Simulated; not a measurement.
Consider the ligand exchange at a B–S bond: `COB(O)S` + CH₃OH → `COB(O)OC` + H₂S.

Gas-phase electronic energies from the program, PBE0-D4/def2-TZVP geometries. CCSD(T)/CBS adds triple-zeta CCSD(T) − MP2 to the extrapolated MP2 energy (def2 sets, frozen cores). This one scheme is used for every species. Functionals use def2-TZVPP. Each species was taken in one conformer, which may not be the lowest.

`COB(O)S`:

Cartesian coordinates in Å:
```
C -0.011 0.571 -1.497
O 0.500 -0.384 -0.591
B 0.125 -0.417 0.714
O 0.653 -1.362 1.537
S -1.076 0.786 1.382
H 0.241 1.587 -1.180
H -1.098 0.486 -1.586
H 0.440 0.380 -2.470
H 1.270 -1.931 1.066
H -1.043 0.283 2.625
```

CH₃OH:

Cartesian coordinates in Å:
```
C 0.048 0.322 -0.145
O -0.393 -1.014 -0.070
H -0.256 0.704 -1.120
H 1.140 0.406 -0.072
H -0.405 0.956 0.626
H -0.134 -1.373 0.781
```

`COB(O)OC`:

Z-matrix (Å, degrees):
```
C
O 1 1.413
H 1 1.090 2 107.6
H 1 1.093 2 111.2 3 119.5
H 1 1.093 2 111.2 3 -119.5
B 2 1.360 1 120.1 3 -180.0
O 6 1.363 2 120.7 1 -179.0
O 6 1.368 2 120.2 1 0.7
C 7 1.412 6 121.6 2 -1.0
H 8 0.960 6 111.4 2 -180.0
H 9 1.091 7 108.3 6 141.7
H 9 1.092 7 111.7 6 21.2
H 9 1.094 7 110.0 6 -99.7
```

H₂S:

```xyz
3

S     0.036   -0.558    0.267
H     0.858    0.501    0.212
H    -0.894    0.057   -0.479
```

```tsv
level	ΔE (kJ/mol)
PBE-D4	-53.7
r2SCAN-D4	-62.3
ωB97M-V	-66.2
HF/def2-TZVPP	-81.6
CCSD/def2-TZVPP	-70.2
SCS-MP2/def2-QZVPP	-64.8
MP2/CBS(def2)	-59.2
CCSD/CBS(def2)	-67.5
```

Problem. What does CCSD(T)/CBS give? (Best estimate.)

Solution. The calculation gave: -64.3 kJ/mol. The listed levels differ from it by 10.6, 2.0, -1.9, -17.3, -5.9, -0.5, 5.1, -3.2 kJ/mol.

Largest T1 diagnostic among the species: 0.012.

From PBE to PBE0 (25 % exact exchange), in def2-TZVPP and without D4, ΔE moves by −4.5 kJ/mol. In def2-TZVPP, CCSD(T) changes the Hartree–Fock value by +14.6 kJ/mol (the triples alone add +3.2 kJ/mol) and MP2 changes it by +19.7 kJ/mol.

CCSD(T)/CBS has its own doubt, a few kJ/mol and more with outer-core shells, so smaller differences from it don't rank the levels.

Wall times of runs on species here (3 to 13 atoms): PBE0-D4/def2-TZVPP single point (4 runs), 0.25 to 4.3 s each on 2 to 4 threads; B97M-V/def2-TZVPP single point (3 runs), 0.55 to 4.3 s each on 2 to 4 threads; MP2/def2-QZVPP single point, 18 s on 4 threads; PBE0-D4/def2-TZVP relaxation (4 runs), 0.6 to 75 s each on 2 to 4 threads, plus one NVIDIA H100 GPU for one of the runs. They ran on AMD EPYC 7R13 or Intel Xeon 6975P-C (where recorded). Some hosts and some GPUs were shared, so the times are rough. The program was a development build.
